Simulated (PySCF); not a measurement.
## Core-level binding energies of Ga(PH3)Me3

Species: Ga(PH3)Me3, C₃H₁₂GaP.
Geometry (PBE0-D3(BJ)/def2-SVP, Å), atoms numbered from 1 in this order:
```xyz
17
C3H12GaP angstrom
Ga     0.0015   -0.0048   -0.5174
P      0.0000   -0.0162    2.1111
H      0.6505    1.0403    2.8031
H      0.5890   -1.0920    2.8280
H     -1.2272    0.0277    2.8259
C      1.9769    0.0062   -0.7636
H      2.2011   -0.0484   -1.8427
H      2.4667   -0.8610   -0.2924
H      2.4504    0.9240   -0.3810
C     -0.9957    1.7027   -0.7498
H     -1.0347    1.9534   -1.8235
H     -0.5103    2.5508   -0.2410
H     -2.0367    1.6340   -0.3963
C     -0.9815   -1.7123   -0.7985
H     -1.9770   -1.7097   -0.3264
H     -0.4235   -2.5875   -0.4295
H     -1.1392   -1.8617   -1.8802
```

Level of theory: delta-SCF UKS SCAN, pcX-2 on the ionised atom, pcseg-1 elsewhere, spin-free X2C in PySCF. Each binding energy is the total energy of the core-ionised species, with the hole localised on one atom, minus that of the ground state; both are solved self-consistently, so orbital relaxation is included.

Question: Give the core binding energies atom by atom.

Answer: 
| atom(s) | bonded to | level | binding energy (eV) | 2p1/2 (eV) | count |
| --- | --- | --- | --- | --- | --- |
| P2 | 3 H and Ga | P 2p3/2 | 137.58 | 138.47 | 1 |
| P2 | 3 H and Ga | P 1s | 2151.18 | – | 1 |
| C6/C10/C14 | 3 H and Ga | C 1s | 289.04 | – | 3 |

Question: Which photon energy gives electrons from P 1s of P2 a kinetic energy of 20 eV, and what is their de Broglie wavelength?

Answer: hν = 2151.18 + 20 = 2171.18 eV, recoil neglected; λ = 12.264 Å/√(E/eV) = 2.74 Å.

One atom of each set of topologically equivalent atoms was ionised and stands for the set; in this conformer not all members are related by symmetry, and their own values weren't computed. For 2p shells one spin-free hole was relaxed; a mean-field spin–orbit operator and the ground-state splitting of the three 2p orbitals were then diagonalised within the shell. The shell's mean is (2 × 2p3/2 + 2p1/2)/3, and the degeneracies 2j + 1 give areas of 2:1. 2p1/2 minus 2p3/2 (ligand field included): P 0.89 eV. No level of gallium is listed. Geometry: PBE0-D3(BJ)/def2-SVP; no solvent, vibrations or thermal averaging.

Time: 25 s; peak memory 0.61 GiB. Hardware: one thread, Intel Xeon Platinum 8488C (x86_64), shared host with 96 logical CPUs at a one-minute load of 14.
